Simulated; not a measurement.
Species: the lithium ion Li2+. Configuration: 1s0.75 2p0.25 (fractional occupations, a model configuration). Method: non-relativistic Kohn-Sham, OLYP, spin-polarised, spherical densities, point nucleus; open shells are filled with parallel spins first; computed with a radial shooting solver on a logarithmic mesh with Libxc functionals.

Radial electron density D(r) = 4 pi r^2 rho(r):

r (bohr)  D(r) (e/bohr)
0.03287         0.07490
0.03618         0.08895
0.03983          0.1054
0.04384          0.1247
0.04788          0.1451
0.0527           0.1708
0.05801          0.2004
0.06386          0.2343
0.07029          0.2731
0.07737          0.3170
0.08517          0.3663
0.09375          0.4214
0.1032           0.4821
0.1136           0.5484
0.125            0.6199
0.1376           0.6958
0.1515           0.7750
0.1668           0.8559
0.1836           0.9364
0.2021            1.014
0.2224            1.086
0.2448            1.148
0.2695            1.198
0.2967            1.231
0.3266            1.244
0.3566            1.237
0.3925            1.207
0.4321            1.153
0.4756            1.076
0.5236           0.9800
0.5763           0.8701
0.6344           0.7525
0.6983           0.6341
0.7686           0.5218
0.8461           0.4215
0.9314           0.3369
1.025            0.2698
1.128            0.2198
1.242            0.1846
1.367            0.1608
1.505            0.1446
1.657            0.1320
1.824            0.1201
2.007            0.1070
2.21            0.09202
2.432           0.07586
2.656           0.06090
2.924           0.04554
3.218           0.03209
3.543           0.02112
3.9             0.01286
4.293          0.007148
4.725          0.003587
5.201          0.001606
5.725         0.0006345
6.302         0.0002188

D(r) has 1 maximum, at r = 0.329 bohr.

Timing: the run behind this needed 0.07 s on one thread of Arm Neoverse N1. The host was shared with other jobs.
